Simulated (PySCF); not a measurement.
Rn⁸¹⁺: fine-structure interval

Rn⁸¹⁺ [He] 2s2 2p1 [2p1/2^1, M_J = 1/2] → Rn⁸¹⁺ [He] 2s2 2p1 [2p3/2^1, M_J = 3/2], as a difference of total energies. All numbers are calculated (PySCF 2.14, the two-component X2C-1e Hamiltonian, in an even-tempered Gaussian basis (16 s from 76 bohr⁻², ratio 2.4; 13 p from 99 bohr⁻², ratio 2.4; 5 d from 310 bohr⁻², ratio 2.6; 4 f from 470 bohr⁻², ratio 2.6)). Correlated levels: nothing frozen; the 22 highest virtual spinors dropped. "Screened" scales the spin-orbit matrix elements by Boettger's factors to mimic the two-electron term; Breit and QED terms are absent.

```tsv
method	fine-structure interval (cm⁻¹)
GHF (screened spin-orbit)	23945000
GMP2 (screened spin-orbit)	23921000
GHF (bare spin-orbit)	24618000
```
